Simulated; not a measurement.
Rb3+, 34 electrons, occupied as [Ar] 3d10 4s2 4p4.

Calculated with a radial shooting solver on a logarithmic mesh with Libxc functionals: Dirac Kohn-Sham, AM05, spin-unpolarised, spherical densities, point nucleus; open shells are shared between the two j in proportion to 2j + 1.

Energy parts (hartree):
part                       energy
total                 -2975.44268
kinetic                3059.54579
electron-nucleus      -7144.71069
Hartree                1206.05501
exchange-correlation    -96.33278

Orbitals (lengths in bohr, moments of r in powers of bohr; r(max) is where P^2 peaks; r(90%) holds 90 % of the orbital's charge):
orbital     occ.  eigenvalue (hartree)   r(max)  r(90%)  small-component weight
1s1/2          2             -552.8015  0.02631  0.0722                1.80e-02
2s1/2          2             -74.99093   0.1498   0.275                3.60e-03
2p1/2          2             -68.17427   0.1173   0.249                3.60e-03
2p3/2          4             -65.94514   0.1207   0.255                3.51e-03
3s1/2          2             -12.22261   0.4515   0.759                8.97e-04
3p1/2          2              -9.78014   0.4407   0.779                8.46e-04
3p3/2          4              -9.44413   0.4496   0.795                8.21e-04
3d3/2          4              -5.16020   0.3906   0.850                7.05e-04
3d5/2          6              -5.10295   0.3933   0.855                6.97e-04
4s1/2          2              -2.35208    1.237    2.03                1.73e-04
4p1/2    1.33333              -1.74467    1.354    2.29                1.40e-04
4p3/2    2.66667              -1.70464    1.379    2.33                1.37e-04
4d3/2          0              -0.85985    1.820    3.32                7.53e-05
4d5/2          0              -0.85600    1.829    3.33                7.48e-05
5s1/2          0              -0.76708    3.030    4.64                4.50e-05

The highest occupied level is 4p3/2 at -46.386 eV. Summed over all electrons, <r^2> = 21.71 bohr^2, which gives a Langevin (diamagnetic) susceptibility term of -17.2 x 10^-6 cm^3/mol. The density falls to 0.001 e/bohr^3 at r = 3.21 bohr. For comparison, the ionisation energy in NIST's Atomic Spectra Database is 52.2 eV (semi-empirical). In exact Kohn-Sham theory the highest level is minus the ionisation energy, but local and semilocal functionals leave it too shallow, through self-interaction and a potential that decays too fast; potentials with the right tail come closer.

Run on one thread of a shared host, so times are rough (Arm Neoverse V2): 0.12 s of CPU time, 0.12 s wall, 15 iterations on 2501 mesh points.

Beside tabulated values, note that spin-unpolarised runs miss the spin-polarisation part of the exchange energy of open shells.
